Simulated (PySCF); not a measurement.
Work out the structure from these simulated measurements.

Formula: C5H14AsGa.

| Quantity | Value |
| --- | --- |
| UV, first state | lowest singlet excitation: 5.98 eV (207 nm, f = 0.005) [TDDFT wB97X-D/def2-SVPD] |
| 1H NMR | chemical shifts (computed TMS as zero) by class: 4.51 (2 H), 3.31 (3 H), 1.90 (2 H), 1.53 (2 H), 1.47 (2 H), 0.70 (2 H), 0.44 (1 H) ppm [GIAO PBE0/pcSseg-1] |
| Valence photoelectron | vertical ionisation energy: 8.72 eV [ΔSCF wB97X-D/def2-SVPD] |
| Rotational structure | rotational constants A, B, C: 1.544, 0.690, 0.553 GHz [PBE0-D3(BJ)/def2-SVP] |
| Dipole | 3.01 D [wB97X-D/def2-SVPD] |
| Triplet | lowest triplet excitation (Tamm–Dancoff): 5.78 eV [TDA wB97X-D/def2-SVPD] |
| 13C NMR | chemical shifts (computed TMS as zero) by class: 35.9 (2 C), 27.1 (2 C), 26.4 (1 C) ppm [GIAO PBE0/pcSseg-1] |

Electronic properties: PySCF, gas phase, density fitting. Levels stand in brackets. Isolated species at its PBE0-D3(BJ)/def2-SVP geometry (one conformer only). The calculation is non-relativistic and has no spin–orbit coupling, an omission that weighs most on arsenic and gallium. NMR values are class means; diastereotopic atoms form classes of their own.

Question: Propose a structure and show how it fits.

Answer: Numbering: `[AsH3+:1][GaH2-:2][CH:3]1[CH2:4][CH2:5][CH2:6][CH2:7]1`. 5 carbons fall into 3 classes; from least to most shielded: ring CH2 carbon [C4/C7] (35.9 ppm, 2 C), ring CH2 carbon [C5/C6] (27.1 ppm, 2 C), sp3 CH carbon [C3] (26.4 ppm). Hydrogen classes from least to most shielded: 2 H on a gallium bonded to As, C and 2 H, Ga2 (4.51 ppm), 3 H on an arsenic bonded to Ga and 3 H, As1 (3.31 ppm), 2 H on 2 ring CH2 carbons, C4/C7 (1.90 ppm), 2 H on 2 ring CH2 carbons, C5/C6 (1.53 ppm), 2 H on 2 ring CH2 carbons, C5/C6 (1.47 ppm), 2 H on 2 ring CH2 carbons, C4/C7 (0.70 ppm), 1 H on an sp3 CH carbon, C3 (0.44 ppm). The first electron is taken from the HOMO, whose largest Löwdin shares are 0.35 on the sp3 CH carbon and 0.22 on the gallium bonded to As, C and 2 H. By its constants the optimised geometry is an asymmetric top. Structure: `C1CCC[CH]1[GaH2-][AsH3+]`. The assignments are read from this structure; whether some other isomer fits the data as well wasn't checked. NMR values of atoms bound to As and Ga lack the spin–orbit term that these neighbours bring.

Wall times with 21 atoms in the input: PBE0/pcSseg-1 NMR shielding, 2.6 min; PBE0-D3(BJ)/def2-SVP geometry optimisation, 11 min; TDDFT wB97X-D/def2-SVPD, 13 min. They ran on one thread of Intel Xeon at 2.5 GHz. This isn't a like-for-like benchmark. The hosts were shared with other jobs.
